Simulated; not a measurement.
Harmonic frequencies (cm⁻¹) at PBE0-D4/def2-TZVP from the program: 111, 202, 238, 332, 373, 560, 616, 686, 709, 789, 854, 886, 936, 976, 999, 1098, 1136, 1176, 1325, 1404, 1416, 1485, 1492, 2274, 3033, 3098, 3114, 3121, 3129, 3202.

Task: Which molecule is it?
A. `CC(C)[Si]F`
B. `C=CC[SiH2]F`
C. `FC/C=C/[SiH3]`
D. `C[C@@H]1C[Si@@H]1F`

Result: D.

Wall-clock times of runs on species here: PBE0-D4/def2-TZVP vibrational analysis (4 runs), 81 s to 4.6 min each. They ran on 2 to 4 threads of various AMD EPYC and Arm Neoverse processors, plus one NVIDIA H100 GPU for one of the runs. Shared hosts and GPUs; development build.
